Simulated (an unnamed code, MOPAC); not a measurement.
drum (HSn)5(methylSn)O6(HCO2)6, neutral singlet in the gas phase. In the def2 sets core potentials replace the inner electrons of Sn.

Cartesian coordinates (Å):
```xyz
45

Sn     2.1033    -0.0016     0.8915
O      0.8274     1.6976     0.6512
Sn    -1.2592     1.9516     0.9636
O     -2.0913     0.0043     0.7322
Sn    -1.2666    -1.9459     0.9664
O      0.8200    -1.6969     0.6545
O      1.7517    -0.0029    -1.2203
Sn     0.9252     1.9438    -1.4669
O     -1.1694     1.6886    -1.1583
Sn    -2.4506     0.0034    -1.3786
O     -1.1754    -1.6857    -1.1563
Sn     0.9187    -1.9475    -1.4628
O      3.7782     1.4121     0.5119
O      2.9906     2.6936    -1.2091
C      3.8567     2.3224    -0.3634
H      4.8277     2.8806    -0.3949
O      0.5478     4.1033    -1.1454
O     -0.8920     4.1084     0.6307
C     -0.1723     4.6495    -0.2595
H     -0.1740     5.7697    -0.2634
O     -3.3259     2.6986     0.7076
O     -4.1176     1.4136    -1.0091
C     -4.1930     2.3275    -0.1370
H     -5.1628     2.8873    -0.1081
O     -4.1228    -1.4002    -1.0095
O     -3.3360    -2.6867     0.7082
C     -4.2013    -2.3137    -0.1372
H     -5.1726    -2.8711    -0.1093
O     -0.9060    -4.1047     0.6344
O      0.5353    -4.1054    -1.1403
C     -0.1873    -4.6487    -0.2547
H     -0.1930    -5.7690    -0.2584
O      2.9818    -2.7023    -1.2002
O      3.7744    -1.4183     0.5170
C      3.8492    -2.3315    -0.3554
H      4.8181    -2.8934    -0.3852
H     -1.3147     2.1298     2.6728
H     -1.3263    -2.1254     2.6748
H      0.9833     2.1189    -3.1747
H     -2.7135     0.0037    -3.0762
H      0.9783    -2.1252    -3.1703
C      2.3792    -0.0098     3.0164
H      2.4168    -1.0599     3.3576
H      1.5306     0.5268     3.4802
H      3.3297     0.5109     3.2325
```
Charge 0, multiplicity 1.

All levels are single points at this geometry (PBE-D3(BJ)/def2-SVP); Pople sets use spherical d functions. Orbital energies aren't observables, and empty levels follow the basis.

| level | HOMO (eV) | LUMO (eV) | gap (eV) | dipole (D) | vertical IE, Delta-SCF (eV) |
|---|---|---|---|---|---|
| PBE-D3(BJ)/def2-SVP in the unnamed code | -6.65 | -2.50 | 4.15 | 1.09 | – |
| PBE0-D3(BJ)/def2-SVP in the unnamed code | -8.08 | -1.72 | 6.36 | 1.04 | – |
| AM1 in MOPAC | -8.84 | 0.40 | 9.24 | 0.29 | – |
| PM3 in MOPAC | -10.34 | -1.67 | 8.68 | 0.89 | – |
| PM6 in MOPAC | -10.14 | -1.08 | 9.07 | 0.28 | – |
| PM7 in MOPAC | -8.30 | 1.45 | 9.75 | 0.32 | – |

The unnamed code is a quantum-chemistry and plane-wave program.
